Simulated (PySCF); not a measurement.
**How methods differ on the ionisation energy of Ra⁶²⁺**

Ra⁶²⁺ [Ar] 3d8 (3F) → Ra⁶³⁺ [Ar] 3d7 (4F), as a difference of total energies. Computed with PySCF 2.14 in an uncontracted even-tempered set (17 s from 18 bohr⁻², ratio 2.5; 13 p from 23 bohr⁻², ratio 2.5; 7 d from 23 bohr⁻², ratio 2.5; 4 f from 91 bohr⁻², ratio 2.7; 3 g from 140 bohr⁻², ratio 2.7), with scalar relativity by spin-free X2C-1e. Correlated levels: outer shells: [Ne] frozen; virtual orbitals above 40 to 60 times the deepest correlated orbital energy dropped. The calculations carry no spin-orbit coupling.

```json
{"method": "UHF", "ionisation energy (eV)": "6946.1"}
{"method": "LDA", "ionisation energy (eV)": "6945.1"}
{"method": "PBE", "ionisation energy (eV)": "6945.4"}
{"method": "PBE0", "ionisation energy (eV)": "6946.2"}
{"method": "r2SCAN", "ionisation energy (eV)": "6948.0"}
{"method": "B2PLYP", "ionisation energy (eV)": "6946.7"}
{"method": "r2SCANh", "ionisation energy (eV)": "6948.1"}
{"method": "MP2 (outer shells)", "ionisation energy (eV)": "6947.6"}
{"method": "SCS-MP2 (outer shells)", "ionisation energy (eV)": "6947.6"}
```

Spin-orbit coupling is strong in these open shells (close to jj coupling). The scalar numbers leave it out and a first-order estimate fails, so it can dominate the gap to the real levels.

Breit and QED terms and the two-electron picture change are absent.

For comparison: 6881 ± 15 eV (theoretical estimate listed by NIST; NIST Atomic Spectra Database, ionization energies).
